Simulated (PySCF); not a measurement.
Isomers of C5H8N2O. Theory: TDDFT PBE0/def2-SVPD, vertical, gas phase, core orbitals frozen in the response in PySCF. Geometries: GFN2-xTB; one conformer of each isolated species. Triplets are in the Tamm–Dancoff approximation.

A. `COCc1c[nH]cn1`
B. `C(NC)(=O)[C@H](C)C#N`
C. `COC1=CN=CN1C`

Lowest singlet levels (six at most, fewer where fewer were computed) with oscillator strengths:

1. 5.84 eV (f 0.003); 6.94 eV (f 0.011); 6.98 eV (f 0.020); 7.04 eV (f 0.069); 7.17 eV (f 0.004); 7.21 eV (f 0.033); T1 5.30 eV
2. 5.49 eV (f 0.003); 6.01 eV (f 0.013); 6.08 eV (f 0.175); 6.45 eV (f 0.004); 6.68 eV (f 0.004); 6.79 eV (f 0.004); T1 4.48 eV
3. 6.04 eV (f 0.000); 6.34 eV (f 0.043); 6.52 eV (f 0.049); 6.70 eV (f 0.039); 6.80 eV (f 0.042); 7.00 eV (f 0.027); T1 4.41 eV

**Question.** Which spectrum belongs to which structure?

**Answer.** 1 = B, 2 = C, 3 = A.
- A: S1 at 6.04 eV, HOMO→LUMO+1 (94%); Löwdin shares by element: HOMO carbon 67% or more, nitrogen 9% or more (atoms not listed hold the other 24%); LUMO carbon 50% or more, nitrogen 19% or more (atoms not listed hold the other 31%); HOMO -6.70 and LUMO 0.39 eV.
- B: S1 at 5.84 eV, HOMO-1→LUMO (73%), HOMO→LUMO (9%), HOMO-1→LUMO+3 (8%); Löwdin shares by element: HOMO (one of a set within 0.03 eV) nitrogen 40% or more, oxygen 30%, carbon 16% or more; LUMO carbon 32% or more, oxygen 17%, nitrogen 11% or more (atoms not listed hold the other 40%); HOMO -7.91 and LUMO -0.06 eV.
- C: S1 at 5.49 eV, HOMO→LUMO (97%); Löwdin shares by element: HOMO carbon 62% or more, oxygen 16% (atoms not listed hold the other 22%); LUMO carbon 44% or more, oxygen 10% (atoms not listed hold the other 46%); HOMO -5.99 and LUMO 0.55 eV.

Timing: 3 timed runs behind this (TDDFT PBE0/def2-SVPD; inputs of 16 atoms) took 35 to 49 s of wall time each, on one thread of Arm Neoverse V1 or Intel Xeon Platinum 8488C. The hosts were shared, so the times are rough.
